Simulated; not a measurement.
The numbers below are computed, except where a source is named.
Problem. Level of theory: Dirac Kohn-Sham, LDA (Slater exchange, Perdew-Wang correlation), spin-unpolarised, spherical densities, finite nucleus; open shells are shared between the two j in proportion to 2j + 1; Fermi nuclear charge, rms radius of each element as measured or else 0.836 A^(1/3) + 0.57 fm (a radial shooting solver on a logarithmic mesh with Libxc functionals). Each species is in its NIST ground configuration. Rank Es3+, Pa3+, Fm3+, U3+, Cm3+, Cf3+, Lr3+, No3+, Am3+, Pu3+, Bk3+, Th3+, Md3+, Np3+, Ac3+ by radius at which the density is 0.001 e/bohr^3 (bohr), largest first.

Solution. Ac3+ 3.69, Th3+ 3.68, Pa3+ 3.65, U3+ 3.61, Np3+ 3.57, Pu3+ 3.53, Am3+ 3.49, Cm3+ 3.46, Bk3+ 3.42, Cf3+ 3.39, Es3+ 3.35, Fm3+ 3.32, Md3+ 3.29, No3+ 3.26, Lr3+ 3.23.

Timing: 30 timed runs behind this took 0.17 to 0.21 s of wall time each (median 0.21 s), on one thread (processor not recorded).
